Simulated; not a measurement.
Correlation energies from several functionals, in hartree. Species: K [Ar] 4s1; Sb3+ [Kr] 4d10 5s2; Rn3+ [Hg] 6p3; Si4+ [Ne]; Ra [Rn] 7s2. All-electron calculation, non-relativistic Kohn-Sham, exchange-only LDA, spin-polarised, spherical densities, point nucleus. Program: a radial shooting solver on a logarithmic mesh with Libxc functionals. Every spin shell is full or empty, so the densities are truly spherical. Functionals are evaluated on that one density, not self-consistently.

functional,K,Sb3+,Rn3+,Si4+,Ra
PW92,-1.4867,-4.7259,-8.8231,-0.87605,-9.1798
VWN5,-1.4936,-4.7466,-8.8590,-0.88057,-9.2158
PZ,-1.4842,-4.7247,-8.8298,-0.87339,-9.1910
Wigner,-0.94673,-2.5870,-4.4458,-0.53524,-4.7322
Chachiyo,-1.4606,-4.6657,-8.7290,-0.86126,-9.0825
PBE,-0.72852,-2.6201,-5.1931,-0.38912,-5.4232
PBEsol,-0.84717,-2.9654,-5.8103,-0.45924,-6.0682
LYP,-0.78070,-2.4949,-4.5509,-0.42882,-4.7547
P86,-0.83164,-2.9709,-5.8359,-0.44326,-6.1050
PW91,-0.79700,-2.8355,-5.5750,-0.43287,-5.8158
AM05,-1.3513,-4.4048,-8.3282,-0.79092,-8.6592
OP (B88),-0.75162,-2.4259,-4.4630,-0.43374,-4.6590
TPSS,-0.73126,-2.6227,-5.1885,-0.39252,-5.4216
B95,-0.85230,-3.2218,-6.4820,-0.46902,-6.7552
Tao-Mo,-0.67292,-2.5342,-5.0802,-0.35294,-5.3044

Run times: 5 timed runs behind this took 0.13 to 0.41 s of wall time each (median 0.28 s), on one thread (processor not recorded).
